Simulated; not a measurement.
C$_{2}$H$_{7}$NSn, SMILES `N=C[CH2][SnH3]`. Total charge 0; spin multiplicity 1. Sn takes the def2 core potential. The geometry is a stationary point of PBE0-D4/def2-TZVP. It is one conformer, not always the lowest.

```xyz
11

N     1.529   -1.361    0.847
C     0.954   -0.915   -0.191
C    -0.503   -0.689   -0.245
Sn   -0.939    1.404    0.109
H     2.535   -1.427    0.705
H     1.507   -0.645   -1.104
H    -0.916   -0.931   -1.226
H    -1.014   -1.259    0.531
H     0.002    2.355   -0.954
H    -0.557    1.786    1.724
H    -2.597    1.682   -0.195
```

**Question.** What is the dipole moment at r2SCAN/def2-TZVPP? (Best estimate.)

**Answer.** The program gave: 1.86 D, with components (-0.12, 0.49, -1.79) D in this frame, pointing from negative to positive charge.

**Question.** And with PBE, B3LYP, ωB97M-V? (Best estimate.)

**Answer.** Computed: PBE 1.79 D, B3LYP 1.89 D, ωB97M-V 1.91 D.

**Question.** Give the Mulliken charges with r2SCAN, PBE, ωB97M-V in def2-TZVPP. (Best estimate.)

**Answer.** The calculation gave: 
```tsv
atom	r2SCAN	PBE	ωB97M-V
N1	-0.34	-0.24	-0.25
C2	-0.02	-0.13	-0.09
C3	-0.28	-0.30	-0.40
Sn4	0.56	0.54	0.49
H5	0.16	0.16	0.12
H6	0.06	0.07	0.10
H7	0.10	0.12	0.15
H8	0.10	0.12	0.14
H9	-0.12	-0.12	-0.09
H10	-0.11	-0.10	-0.07
H11	-0.12	-0.11	-0.09
```

B3LYP here is the variant with VWN-RPA as its local correlation; programs differ in this.

Wall times of runs on this molecule (11 atoms): PBE0-D4/def2-TZVPP single point, 2.6 s; wB97M-V/def2-TZVPP single point, 11 s; PBE0-D4/def2-TZVP relaxation, 25 s. They ran on 4 threads of Arm Neoverse V1. The hosts were shared, and the program was a development build.
